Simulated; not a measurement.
Delta-SCF ionisation energy (eV) across the periodic table, neutral atoms in their NIST ground configurations, period by period with the f blocks last; some elements are not shown. Method: scalar-relativistic Kohn-Sham, PBEsol, spin-polarised, spherical densities, finite nucleus; open shells are filled with parallel spins first (spin-orbit coupling, left out, can overturn this in heavy ions); Fermi nuclear charge, rms radius of each element as measured or else 0.836 A^(1/3) + 0.57 fm; computed with a radial shooting solver on a logarithmic mesh with Libxc functionals.

He 24.169
Li 5.474  Be 8.894  B 8.413  C 11.613  N 14.848  O 13.535  F 17.742  Ne 21.890
Mg 7.538  Al 5.927  Si 8.227  P 10.492  S 10.214  Cl 13.023  Ar 15.756
K 4.391  Ca 6.044  Sc 6.410  Ti 6.654  V 5.897  Cr 7.392  Mn 7.186  Fe 7.791  Co 7.682  Ni 7.019  Cu 8.367  Zn 9.561  Ga 5.874  Ge 7.954  As 9.896  Se 9.518  Br 11.864  Kr 14.071
Rb 4.229  Sr 5.666  Zr 6.403  Nb 7.205  Mo 7.498  Tc 6.839  Ru 7.810  Rh 7.878  Pd 8.957  Ag 7.961  Cd 9.046  In 5.534  Sn 7.339  Sb 8.985  Te 8.652  I 10.584  Xe 12.379
Cs 3.934  Ba 5.185  Lu 5.422  Hf 6.921  Ta 7.322  W 7.482  Re 7.613  Os 8.402  Ir 9.048  Pt 9.552  Au 9.624  Hg 10.508  Tl 5.317  Pb 7.028  Bi 8.566  Po 8.218  At 9.991  Rn 11.624
Fr 4.112  Ra 5.277  Lr 4.012  Rf 5.988  Db 7.223  Sg 8.397  Bh 9.531  Hs 8.023
La 5.581  Ce 5.707  Pr 5.398  Nd 5.445  Pm 5.492  Sm 5.538  Eu 5.586  Gd 5.966  Tb 5.838  Dy 5.939  Ho 6.033  Er 6.124  Tm 6.213  Yb 6.301
Ac 5.268  Th 6.554  Pa 5.691  U 5.762  Np 6.095  Pu 5.766  Am 5.807  Cm 5.710  Bk 6.124  Cf 6.244  Es 6.354  Fm 6.456  Md 6.555  No 6.651

Open shells are spherical and high-spin; term and fine-structure splittings are not resolved. Spin-orbit splitting is averaged out at the scalar-relativistic level.

Time and hardware: 210 timed runs behind this needed 0.04 to 4.9 s of wall time each (median 0.26 s), on one thread (processor not recorded).
